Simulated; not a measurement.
Bi, isolated atom, set to a doublet (not its quartet ground state; the unrestricted solution is a spin-contaminated mix of doublet and quartet) (core potentials on Bi).

The input:
Input:
```yaml
crystal:
  periodic: [false, false, false]
  atoms:
    - {symbol: Bi, position_ang: [0.00000000, 0.00000000, 0.00000000]}
basis:
  gaussian:
    orbitals: def2-SV_P_.json
hamiltonian:
  xc: r2scan
magnetization: {spin_polarized: true, initial_magnetization: 1}
```
The basis file holds def2-SV(P) in the JSON format of the Basis Set Exchange.

Question: Give the total energy at the level R2SCAN/def2-SV(P).

Answer: -214.6896 Eh

Question: What is the computed number of basis functions (R2SCAN/def2-SV(P))?

Answer: 26

Question: What <S^2> does R2SCAN/def2-SV(P) give?

Answer: 1.758
